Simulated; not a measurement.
A made-up structure of C2H4SSi, closed shell:

C1  (2.047, 1.119, 0.082)
C2  (1.375, 0.176, 0.414)
S3  (0.470, -1.155, 0.899)
Si4  (-1.336, -0.597, -0.137)
H5  (-0.449, -1.696, 0.013)
H6  (-1.823, 0.707, 0.370)
H7  (-1.076, -0.520, -1.593)
H8  (-2.299, -1.681, 0.175)
(Å)

It is relaxed with PBE-D4/def2-SVP and then PBE0-D4/def2-TZVP. Atoms count as bonded within 1.22 times the sum of their covalent radii (H–H: 0.88 Å). The end point is not checked to be a true minimum.

(1) Does its bonding change? (A judgement: the text doesn't fix the answer.)

## Answers

(1) Computed: Yes. Formed: none; broken: Si4–H5.

Where it ends: The first stage lowers the energy by 2.47 eV in 12 steps. It ends as C₂H₄SSi ([C][C][SH][SiH3]):
```xyz
8
angstrom
C 1.8945 1.1288 0.0257
C 1.3192 0.0548 0.3101
S 0.3070 -1.1059 0.9015
Si -1.5380 -0.4687 -0.1560
H 0.5094 -2.2134 0.1272
H -1.8381 0.8171 0.4992
H -1.1652 -0.3631 -1.5786
H -2.5797 -1.4967 0.0943
```

Labels in which every atom is bracketed show which atoms are joined, not bond orders.

For scale, one of the runs: PBE0-D4/def2-TZVP relaxation, 160 basis functions, launched by `dft run in.yaml --threads 2 --pin off --events-out ev --progress --plain --max-ram 4352MiB`. The run took about 24 s on 2 CPU threads of an Arm Neoverse V2 (shared host).
